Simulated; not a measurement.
All-electron atom: Zr IV in [Ar] 3d10 4s1.5 4p6 4d1 4f0.5 (fractional occupations, a model configuration). All-electron calculation, Dirac Kohn-Sham, BLYP, spin-unpolarised, spherical densities, point nucleus; open shells fill j = l - 1/2 first. Program: a radial shooting solver on a logarithmic mesh with Libxc functionals.

Spin-orbit splittings of the eigenvalues, e(l+1/2) - e(l-1/2), with zeta = 2 splitting/(2l+1) and mean radii in bohr:

[
 {"shell": "2p", "occ.": "6", "splitting (eV)": "85.92", "zeta (eV)": "57.28", "<r> j=l-1/2": "0.1386", "<r> j=l+1/2": "0.1430"},
 {"shell": "3p", "occ.": "6", "splitting (eV)": "13.69", "zeta (eV)": "9.130", "<r> j=l-1/2": "0.4548", "<r> j=l+1/2": "0.4653"},
 {"shell": "3d", "occ.": "10", "splitting (eV)": "2.504", "zeta (eV)": "1.002", "<r> j=l-1/2": "0.4499", "<r> j=l+1/2": "0.4535"},
 {"shell": "4p", "occ.": "6", "splitting (eV)": "1.921", "zeta (eV)": "1.281", "<r> j=l-1/2": "1.305", "<r> j=l+1/2": "1.332"},
 {"shell": "4d", "occ.": "1", "splitting (eV)": "0.2055", "zeta (eV)": "0.08221", "<r> j=l-1/2": "1.769", "<r> j=l+1/2": "1.780"},
 {"shell": "4f", "occ.": "0.5", "splitting (eV)": "0.001278", "zeta (eV)": "0.0003652", "<r> j=l-1/2": "3.950", "<r> j=l+1/2": "3.951"},
 {"shell": "5p", "occ.": "0", "splitting (eV)": "0.3411", "zeta (eV)": "0.2274", "<r> j=l-1/2": "3.252", "<r> j=l+1/2": "3.302"},
 {"shell": "5d", "occ.": "0", "splitting (eV)": "0.04376", "zeta (eV)": "0.01751", "<r> j=l-1/2": "4.459", "<r> j=l+1/2": "4.474"},
 {"shell": "5f", "occ.": "0", "splitting (eV)": "0.0008170", "zeta (eV)": "0.0002334", "<r> j=l-1/2": "7.492", "<r> j=l+1/2": "7.493"}
]

The run behind this took 0.14 s of wall time on one thread (processor not recorded).
